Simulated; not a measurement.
Species: Th23+. Configuration: [Kr] 4d10 4f14 5s2 5p5. Method: scalar-relativistic Kohn-Sham, LB94 model potential, spin-polarised, spherical densities, finite nucleus; open shells are filled with parallel spins first (spin-orbit coupling, left out, can overturn this in heavy ions); Fermi nuclear charge, rms radius 5.7848 fm; computed with a radial shooting solver on a logarithmic mesh with Libxc functionals.

Normalised radial functions P(r) = r R(r), r in bohr:

```
   r/bohr * 4f up, o 4f down, + 5s up (the largest magnitude, 1.73, reaches the edge; | marks zero, & curves that meet)
 0.001816                             &  +
 0.002081                             &   +
 0.002365                             &   +
 0.002709                             &   +
 0.003079                             &   +
   0.0035                             &   +
 0.004009                             &    +
 0.004557                             &    +
 0.005221                             &    +
 0.005934                             &    +
 0.006798                             &    +
 0.007726                             &   +
 0.008852                             &   +
  0.01006                             &  +
  0.01153                             &  +
   0.0131                             & +
  0.01501                             &+
  0.01706                            +&
  0.01939                           + &
  0.02221                          +  &
  0.02525                        +    &
  0.02892                       +     &
  0.03287                      +      &
  0.03766                      +      |&
   0.0428                      +      |&
  0.04904                        +    |&
  0.05574                         +   | &
  0.06386                            +| &
  0.07258                             |  &
  0.08249                             |    &+
   0.0945                             |      & +
   0.1074                             |        &+
   0.1231                             |         +&
   0.1399                             |      +      &
   0.1602                             | +              &
   0.1821                          +  |                    &
   0.2086                    +        |                      &
   0.2371                +            |                         &
   0.2717               +             |                          &
   0.3088                 +           |                          &
   0.3538                        +    |                         &
   0.4021                             |  +                    &
    0.457                             |           +       &
   0.5236                             |               &  +
    0.595                             |           *o         +
   0.6817                             |        &             +
   0.7748                             |     &             +
   0.8877                             |  &           +
    1.009                             | &       +
    1.156                             |&   +
    1.314                             &  +
    1.505                             &+
    1.711                             &
     1.96                             &
    2.228                             &
```

4f up: eigenvalue -871.06 eV, 0 radial nodes, <r> = 0.361 bohr, 90 % of the charge inside 0.558 bohr. 4f down: eigenvalue -871.03 eV, 0 radial nodes, <r> = 0.361 bohr, 90 % of the charge inside 0.558 bohr. 5s up: eigenvalue -788.63 eV, 4 radial nodes at r = 0.0160, 0.0655, 0.169, 0.384 bohr, <r> = 0.658 bohr, 90 % of the charge inside 0.921 bohr.

Run time: the calculation behind this took 0.26 s of wall time on one thread (processor not recorded).
